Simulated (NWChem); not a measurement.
```tsv
	SMILES	formula	geometry optimised at
A	Cl[SiH2]NC	CH6ClNSi	PBE0/def2-SVP
B	[SiH3][SbH][SiH3]	Si2SbH7	PBE-D3(BJ)/def2-SVP
C	[Cl][Mg](<-[OH2])([Cl])<-[OH2]	MgH4O2Cl2	PBE0/def2-SVP
D	[I][In]([F])[I]	InI2F	PBE0/def2-SVP
```

### Question
Rank by dipole moment, lowest first, as NWChem gives it at MN15-L/def2-SVP; def2 core potentials past Kr. Flexible species stand in one conformer each, which need not be the lowest.

### Answer
B (0.49 D), D (1.79 D), A (2.34 D), C (4.73 D)
